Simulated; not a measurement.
Results of a calculation; reference values are marked as such.
Task: These are the eigenvalues of the occupied orbitals of an atom or ion with whole-number occupations (hartree). Level of theory: scalar-relativistic Kohn-Sham, r2SCAN, spin-polarised, spherical densities, finite nucleus; meta-GGA in the generalised Kohn-Sham scheme; Fermi nuclear charge, rms radius of each element as measured or else 0.836 A^(1/3) + 0.57 fm (a radial shooting solver on a logarithmic mesh with Libxc functionals).

1s up: -3901.351
1s down: -3901.351
2s up: -776.0242
2s down: -775.9525
2p up: -665.1294
2p down: -665.0703
3s up: -245.1572
3s down: -245.1425
3p up: -213.7604
3p down: -213.7398
3d up: -184.9915
3d down: -184.9421
4s up: -105.9750
4s down: -105.8354
4p up: -94.72544
4p down: -94.58939
4d up: -83.31838
4d down: -83.17950

Which element is it, and in what charge state? The configuration may be excited. Open shells, if any, are filled with parallel spins first.

Result: Z = 88, radium, charge +43: Ra43+ in [Kr] 4d9. The list shows which subshells hold electrons but not how many an open one holds; the 1s level, -3901.4 hartree, gives Z - s = 88.3 by -(Z - s)^2/2, which with screening and relativity narrows Z to a few neighbours, and the depths of the outer levels then fix element, charge and occupations together.

Timing: the run behind this took 0.22 s of wall time on one thread (processor not recorded).
